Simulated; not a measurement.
Es3+, configuration [Rn] 5f10. Method: scalar-relativistic Kohn-Sham, BLYP, spin-polarised, spherical densities, finite nucleus; open shells are filled with parallel spins first (spin-orbit coupling, left out, can overturn this in heavy ions); Fermi nuclear charge, rms radius 5.85 fm (estimated from 0.836 A^(1/3) + 0.57 fm); computed with a radial shooting solver on a logarithmic mesh with Libxc functionals.

Unscreened Slater integrals over Kohn-Sham orbitals (eV). They are taken over the spin-up orbitals.

| integral | value |
|---|---|
| F0(5f,5f) | 22.830 |
| F2(5f,5f) | 11.333 |
| F4(5f,5f) | 7.4009 |
| F6(5f,5f) | 5.4348 |
| F0(5f,6p) | 17.771 |
| F2(5f,6p) | 7.7354 |
| G2(5f,6p) | 4.9059 |
| G4(5f,6p) | 3.6482 |
| F0(5f,6s) | 20.641 |
| G3(5f,6s) | 6.3403 |
| F0(6p,6p) | 15.615 |
| F2(6p,6p) | 8.5503 |
| F0(6p,6s) | 17.123 |
| G1(6p,6s) | 10.487 |
| F0(6s,6s) | 19.419 |

Derived for the open shells (J is the average intra-shell exchange parameter used in DFT+U). 5f: F4/F2 = 0.653, F6/F2 = 0.480, J = (286 F2 + 195 F4 + 250 F6)/6435 = 0.9391 eV.

Timing: the run behind this took 0.27 s on one thread (processor not recorded).
